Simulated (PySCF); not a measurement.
Compound: C4H8OSi.
Z-matrix (Å and degrees, PBE0-D3(BJ)/def2-SVP geometry), rows numbered from 1:
```
O 
C   1  1.1952
C   2  1.5253  1  134.04
C   3  1.5462  2   88.36  1   171.06
C   2  1.5241  1  133.51  3   176.93
Si  5  1.8938  2  114.07  1    71.13
H   3  1.1009  2  114.65  1    51.32
H   3  1.1022  2  112.22  1   -72.60
H   4  1.0996  3  115.32  2   125.80
H   4  1.0987  3  113.36  2  -108.72
H   5  1.1036  2  113.10  1   -52.84
H   6  1.4912  5  110.72  2   -68.24
H   6  1.4946  5  109.33  2   170.83
H   6  1.4955  5  108.80  2    52.31
```

Jobs on this species (14 atoms, 54 electrons) with PySCF (density fitting). Hardware of each: Arm Neoverse V2, one thread, on a shared host. Times come from a shared host and carry two figures at best. Peak memory is the resident size of the whole Python process, interpreter and libraries included.

Question: Rank these jobs by wall time, shortest first.
A. PBE0/def2-TZVP; shieldings, ring-centre shieldings, charges and field gradients; 240 basis functions
B. B3LYP/cc-pVTZ; spin–spin couplings from 13 perturbed nuclei, spin–dipole term for 1 of them; 296 basis functions
C. PBE0/STO-3G; shieldings, ring-centre shieldings, charges and field gradients; 42 basis functions
D. mPW1PW91/pcSseg-1; shieldings, ring-centre shieldings; 149 basis functions
E. PBE0/6-31G; shieldings, ring-centre shieldings, charges and field gradients; 74 basis functions

Answer: C (3.2 s), E (6.3 s), D (12 s), A (30 s), B (64 s).

All jobs:

```csv
level and settings,work,basis functions,SCF cycles,wall time,peak memory
PBE0/STO-3G,"shieldings, ring-centre shieldings, charges and field gradients",42,12,3.2 s,0.44 GiB
PBE0/6-31G,"shieldings, ring-centre shieldings, charges and field gradients",74,13,6.3 s,0.50 GiB
mPW1PW91/pcSseg-1,"shieldings, ring-centre shieldings",149,13,12 s,0.86 GiB
B97-2/pcSseg-1,"shieldings, ring-centre shieldings",149,13,12 s,0.86 GiB
CAM-B3LYP/pcSseg-1,"shieldings, ring-centre shieldings",149,13,17 s,0.88 GiB
"PBE0-D3(BJ)/def2-SVP, grid level 1",geometry optimisation from a GFN2-xTB start shaken at random,128,28,24 s,0.51 GiB
PBE0/def2-TZVP,"shieldings, ring-centre shieldings, charges and field gradients",240,13,30 s,0.92 GiB
PBE0/IGLO-III,"shieldings, ring-centre shieldings, charges and field gradients",299,13,40 s,1.1 GiB
B3LYP/cc-pVTZ,"spin–spin couplings from 13 perturbed nuclei, spin–dipole term for 1 of them",296,13,64 s,1.1 GiB
```

Q: What do all jobs in the table cost together?

A: About 3.5 min; the longest takes about 31 % of that, and about 20 times as long as the shortest.
